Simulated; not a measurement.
Level of theory: PBE0-D3(BJ)/def2-SVP // PBE-D3(BJ)/def2-SVP run with an electronic-structure code. Isolated molecules, 0 K electronic values unless said otherwise. One relaxed conformer stands for a flexible species; it need not be the lowest.

Reference species: cubic cage (HSiO1.5)7(allylSiO1.5) (neutral, multiplicity 1).

```
Property         Result
-------------  --------
HOMO–LUMO gap   7.46 eV
LUMO            0.21 eV
HOMO           -7.25 eV
```

Changed species: cubic cage (HSiO1.5)7(phenylSiO1.5) (Y = phenyl; the reference has Y = allyl).

Q: Give the shifts of the HOMO–LUMO gap, LUMO and HOMO.

A: the HOMO–LUMO gap falls by 0.81 eV, to 6.65 eV; the LUMO drops by 1.03 eV, to -0.82 eV; the HOMO drops by 0.22 eV, to -7.47 eV.
